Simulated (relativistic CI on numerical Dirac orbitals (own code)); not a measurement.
# Energy levels of Bh LXII

Calculated at this level of theory: Dirac-Coulomb-Breit CI, orbitals from a KLI potential per configuration, model QED (radiative potential, 1s self-energy scaled to tabulated hydrogen-like ionisation energies), unscaled Slater integrals (own radial code, finite nucleus).

CI space (outside the closed core [Ar] 3d10): 4s2.4p6.4d10, 4s2.4p6.4d9.4f, 4s2.4p5.4d10.4f, 4s.4p6.4d10.4f, 4s2.4p6.4d9.5s, 4s2.4p6.4d9.5p, 4s2.4p6.4d9.5d, 4s2.4p5.4d10.5s, 4p6.4d10.4f2, 4p6.4d9.4f3, 4p5.4d10.4f3, 4p6.4d9.4f2.5s, 4p6.4d9.4f2.5p, 4p6.4d9.4f2.5d. Double excitations out of closed p, d and f shells are left out; levels of such configurations are missing from the list, as are those of other unlisted configurations, and high levels can miss mixing partners. These lack a partner that the ground configuration has and come out too high: 4s2.4p5.4d10.5s.

```tsv
No.	Configuration	Term	J	E (10³ cm⁻¹)	%	Landé g	jj configuration (%)
1	4s2.4p6.4d10	1S	0	0.0	100		closed (100)
2	4s2.4p6.4d9.4f	3P°	0	2836.6	100		4d5/2^5 4f5/2 (100)
3	4s2.4p6.4d9.4f	3P°	1	2888.5	68	1.165	4d5/2^5 4f5/2 (96)
4	4s2.4p6.4d9.4f	3H°	5	2931.6	54	1.016	4d5/2^5 4f5/2 (100)
5	4s2.4p6.4d9.4f	3D°	2	2946.7	53	1.054	4d5/2^5 4f5/2 (99)
6	4s2.4p6.4d9.4f	3F°	3	2984.1	55	1.041	4d5/2^5 4f5/2 (99)
7	4s2.4p6.4d9.4f	3G°	4	2991.4	50	1.017	4d5/2^5 4f5/2 (100)
8	4s2.4p6.4d9.4f	3H°	6	3201.1	100	1.157	4d5/2^5 4f7/2 (100)
9	4s2.4p6.4d9.4f	1D°	2	3217.2	51	1.119	4d5/2^5 4f7/2 (99)
10	4s2.4p6.4d9.4f	3F°	4	3272.8	66	1.150	4d5/2^5 4f7/2 (100)
11	4s2.4p6.4d9.4f	3G°	5	3296.5	82	1.154	4d5/2^5 4f7/2 (100)
12	4s2.4p6.4d9.4f	3D°	3	3305.9	48	1.130	4d5/2^5 4f7/2 (99)
13	4s2.4p6.4d9.4f	3D°	1	3441.4	54	0.863	4d5/2^5 4f7/2 (78)
14	4s2.4p6.4d9.4f	3H°	4	3873.1	83	0.826	4d3/2^3 4d5/2^6 4f5/2 (100)
15	4s2.4p6.4d9.4f	3F°	2	3905.2	51	0.859	4d3/2^3 4d5/2^6 4f5/2 (99)
16	4s2.4p6.4d9.4f	3G°	3	3975.7	69	0.825	4d3/2^3 4d5/2^6 4f5/2 (100)
17	4s2.4p6.4d9.4f	3P°	2	4147.0	46	1.261	4d3/2^3 4d5/2^6 4f7/2 (99)
18	4s2.4p6.4d9.4f	3H°	5	4190.3	45	1.032	4d3/2^3 4d5/2^6 4f7/2 (100)
19	4s2.4p6.4d9.4f	3F°	3	4231.9	41	1.130	4d3/2^3 4d5/2^6 4f7/2 (100)
20	4s2.4p6.4d9.4f	3G°	4	4246.3	47	1.064	4d3/2^3 4d5/2^6 4f7/2 (100)
21	4s2.4p6.4d9.4f	1P°	1	4306.9	81	0.944	4d3/2^3 4d5/2^6 4f5/2 (82)
22	4s2.4p5.4d10.4f	3D	1	6562.8	100	0.490	4p3/2^3 4f5/2 (100)
23	4s2.4p5.4d10.4f	3G	4	6625.2	55	1.026	4p3/2^3 4f5/2 (100)
24	4s2.4p5.4d10.4f	3D	2	6636.9	55	0.940	4p3/2^3 4f5/2 (96)
25	4s2.4p5.4d10.4f	3F	3	6670.2	51	0.990	4p3/2^3 4f5/2 (100)
26	4s2.4p5.4d10.4f	3G	5	6892.2	100	1.190	4p3/2^3 4f7/2 (100)
27	4s2.4p5.4d10.4f	1F	3	6938.2	44	1.130	4p3/2^3 4f7/2 (100)
28	4s2.4p5.4d10.4f	3F	4	6982.7	71	1.169	4p3/2^3 4f7/2 (100)
29	4s2.4p5.4d10.4f	1D	2	6995.0	63	0.987	4p3/2^3 4f7/2 (96)
30	4s2.4p6.4d9.5s	3D	3	9055.4	100	1.323	4d5/2^5 5s (100)
```

Energies count from the lowest computed level; ° marks odd parity. Filled j subshells are mostly left out of the jj labels.

The mean weight of the leading LS term, summed over parents, in these 30 levels is 66 %, and that of the leading jj configuration (from the same eigenvectors) 98 %, so jj coupling describes them better and the LS labels are nominal.

At this charge energies of transitions that change n are usually good to better than 1 %, and those within a shell (Δn = 0) to a few per cent.

LS names give the leading component of a level, which can be under half, so a name can repeat, a term be missing and a line seem to break the LS rules.

The run behind this took 2.1 s (wall time) on one thread of Arm Neoverse V2. The host was shared, so the time is rough.
